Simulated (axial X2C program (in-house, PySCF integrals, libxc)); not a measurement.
# How long does NhO take?

A bond scan computed with an in-house relativistic program for diatomic molecules. Basis: Nh dyall-cv3z [14s16p11d8f1g], O dyall-av3z [7s6p3d2f] (cores contracted in-house).

Input:
```json
{"zs": [113, 8], "q": 0, "bas": ["dyall-cv3z", "dyall-av3z"], "levels": ["PBE0", "HF", "r2SCAN0"], "cc": true, "r0": 1.93, "thr": -2.0, "nmax": 110, "npts": 10, "nst": 2, "ntry": 8}
```
```bash
python so2c.py task.json out
```

Keys: zs atomic numbers; q charge; bas basis sets; levels methods; cc coupled cluster on or off; r0 starting distance in Å; thr threshold in hartree for freezing inner shells (an s shell follows its p shell); nmax most natural virtual spinors; npts points on the curve; nst determinants followed; ntry starts of the search. HF also brings MP2.

Hardware: 1 thread of Intel(R) Xeon(R) Processor @ 2.30GHz (shared host).

Wall time of one point of each curve, integrals apart:

```json
{"Hamiltonian": "spin-free", "level": "PBE0", "points": "10", "seconds a point": "1.1"}
{"Hamiltonian": "spin-free", "level": "HF", "points": "10", "seconds a point": "0.8"}
{"Hamiltonian": "spin-free", "level": "CCSD(T) (19 electrons, 110 virtuals)", "points": "6", "seconds a point": "35"}
{"Hamiltonian": "spin-free", "level": "r2SCAN0", "points": "10", "seconds a point": "1.6"}
{"Hamiltonian": "2c", "level": "PBE0", "points": "10", "seconds a point": "1.7"}
{"Hamiltonian": "2c", "level": "HF", "points": "10", "seconds a point": "1.7"}
{"Hamiltonian": "2c", "level": "CCSD(T) (19 electrons, 110 virtuals)", "points": "7", "seconds a point": "42"}
{"Hamiltonian": "2c", "level": "r2SCAN0", "points": "10", "seconds a point": "2.3"}
```

The rest:

Search with its distance optimisation 130 s, atoms 47 s, whole task 790 s. Coupled cluster runs on the points near the minimum only. The program drops outer points, and coupled cluster, when its time limit (not in the input) nears; MP2, further determinants and curves that did not converge are not in the table.
